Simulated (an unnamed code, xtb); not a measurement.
**Ranking isomers of CH8GeSSi**

4 gas-phase structures of CH8GeSSi, from a drawn sample of its isomers (lower ones may exist). Each was relaxed with GFN2-xTB; where two conformers were screened, the lower at r2SCAN-D4/def2-SVP is listed:

A. `C[Si@@H](S)[GeH3]`, a singlet
B. `[CH3][GeH2][SiH2]S`, a singlet
C. `C[SiH2][GeH2][SH]`, a singlet
D. `[CH3][Ge@@H]([SiH3])[SH]`, a singlet

Question: Estimate their order in r2SCAN-D4/def2-SVP energy at these geometries, lowest first.

Answer: Calculated order at r2SCAN-D4/def2-SVP: A (0.0), C (10.2), B (18.8), D (19.4) kJ/mol. Less than 1 kcal/mol parts B and D, so the order within that pair means little.

Energies above the lowest of each column, in kJ/mol; the last columns are at B3LYP/def2-SVP geometries:

```tsv
structure	GFN2-xTB	HF/STO-3G	r2SCAN-D4/def2-SVP	B3LYP/def2-SVP	CCSD(T)/def2-SVP + ΔMP2/def2-TZVPP
A	32.3	0.0	0.0	0.0	0.0
C	6.4	8.4	10.2	8.3	12.4
B	21.2	17.1	18.8	15.8	14.1
D	0.0	17.8	19.4	18.0	17.1
```

CCSD(T)/def2-SVP + ΔMP2/def2-TZVPP puts A lowest; GFN2-xTB picks D. Flexible structures stand in one conformer each, not always the lowest. ΔMP2 is the change of the MP2 energy from the smaller to the larger basis.

Over these structures GFN2-xTB departs from r2SCAN-D4/def2-SVP by 14.7 kJ/mol on average once a common shift is removed. The r2SCAN-D4/def2-SVP energy: about 2.5 s on a shared host (unnamed code, xtb 6.7.1).

Hardware used for the timed runs behind this: 2 threads of Intel Xeon Platinum 8259CL (Skylake/Cascade Lake). The machines were shared with other jobs. The unnamed code was a development build.
